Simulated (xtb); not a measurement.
xtb input (GFN2-xTB):

```bash
xtb mol.xyz --gfn 2 --sp --chrg 0 --uhf 1
```
mol.xyz:
```
17

C      1.86379514     0.63476508     0.92531787
C      1.76780930    -0.07004097    -0.37843760
C      0.55088169    -0.87214334    -0.71637952
C     -0.60845711     0.03071111    -1.07384077
C     -1.64776399     0.34935469    -0.30483097
C     -1.94361331    -0.13998144     1.07891106
H      1.13254937     1.45353308     0.99920829
H      1.64703485    -0.03998595     1.76118560
H      2.85259606     1.06627641     1.08401978
H      2.44802558     0.20173611    -1.17643086
H      0.28237960    -1.51168523     0.12897530
H      0.76039194    -1.53163196    -1.56284443
H     -0.53781518     0.49714629    -2.05176916
H     -2.37551930     1.04541491    -0.71316042
H     -1.20253383    -0.84920730     1.44355764
H     -1.97912569     0.69602441     1.78379042
H     -2.92389366    -0.62361168     1.11902755
```

End of the output:

```
                             7 H    0.942
     2   6 C    3.305 --     1 C    1.086     3 C    1.048    10 H    0.977
     3   6 C    3.997 --     2 C    1.048     4 C    0.978    12 H    0.965
                            11 H    0.957
     4   6 C    3.984 --     5 C    1.912     3 C    0.978    13 H    0.968
     5   6 C    3.990 --     4 C    1.912     6 C    1.039    14 H    0.964
     6   6 C    3.997 --     5 C    1.039    15 H    0.979    17 H    0.972
                            16 H    0.970
     7   1 H    0.995 --     1 C    0.942
     8   1 H    0.998 --     1 C    0.966
     9   1 H    0.999 --     1 C    0.984
    10   1 H    1.000 --     2 C    0.977
    11   1 H    0.998 --     3 C    0.957
    12   1 H    0.999 --     3 C    0.965
    13   1 H    0.999 --     4 C    0.968
    14   1 H    0.999 --     5 C    0.964
    15   1 H    0.998 --     6 C    0.979
    16   1 H    0.998 --     6 C    0.970
    17   1 H    0.998 --     6 C    0.972
 ---------------------------------------------------------------------------

Topologies differ in total number of bonds
Writing topology from bond orders to xtbtopo.mol

molecular dipole:
                 x           y           z       tot (Debye)
 q only:       -0.070      -0.025       0.217
   full:       -0.119       0.060       0.232       0.681
molecular quadrupole (traceless):
                xx          xy          yy          xz          yz          zz
Note: The following floating-point exceptions are signalling: IEEE_UNDERFLOW_FLAG IEEE_DENORMAL
normal termination of xtb
 q only:       -0.466       0.227      -0.013      -0.107       0.217       0.479
  q+dip:       -0.460       0.073      -0.748      -1.257      -0.258       1.208
   full:       -0.640       0.344      -0.248      -0.636      -0.048       0.889

           -------------------------------------------------
          | TOTAL ENERGY              -18.346514527866 Eh   |
          | GRADIENT NORM               0.014370961459 Eh/α |
          | HOMO-LUMO GAP               2.714848468081 eV   |
           -------------------------------------------------

------------------------------------------------------------------------
------------------------------------------------------------------------
 total:
 SCF:
```
